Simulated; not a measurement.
Coupled-cluster diagnostics for Si(NCO)4 (SiC₄N₄O₄).

Geometry of the singlet (r2SCAN-D4/def2-SVP):

```tsv
atom	x (Å)	y (Å)	z (Å)
Si1	0.000	0.000	0.000
N2	0.641	-1.471	-0.545
C3	1.084	-2.516	-0.945
O4	1.515	-3.531	-1.332
N5	0.971	0.611	1.248
C6	1.648	1.059	2.136
O7	2.307	1.493	2.998
N8	-1.574	-0.249	0.579
C9	-2.683	-0.434	1.004
O10	-3.762	-0.613	1.416
N11	-0.038	1.109	-1.281
C12	-0.049	1.891	-2.195
O13	-0.060	2.651	-3.083
```

Correlated methods freeze 17 core orbitals.

Problem. Estimate the CCSD(T) correlation energy, the shares of MP2 and (T), T1 and the reference's ⟨S²⟩ for: charge 0, singlet, own geometry in def2-TZVPP; and the rough time on 2 threads of AMD EPYC 7R13 on a shared host and a share (18 GiB) of an NVIDIA H100 80GB HBM3.

Solution. 
| state | basis | correlation (eV) | MP2 share (%) | (T) share (%) | T1 | ⟨S²⟩ (pure) | wall time |
| --- | --- | --- | --- | --- | --- | --- | --- |
| charge 0, singlet, own geometry | def2-TZVPP | -66.255 | 96.2 | 5.0 | 0.018 | 0.00 (0.00) | 26 s |
Customary marks for T1 are 0.02 (closed shells), 0.045 (open shells) and about 0.05 (3d metals). T1 stays under 0.02 throughout.
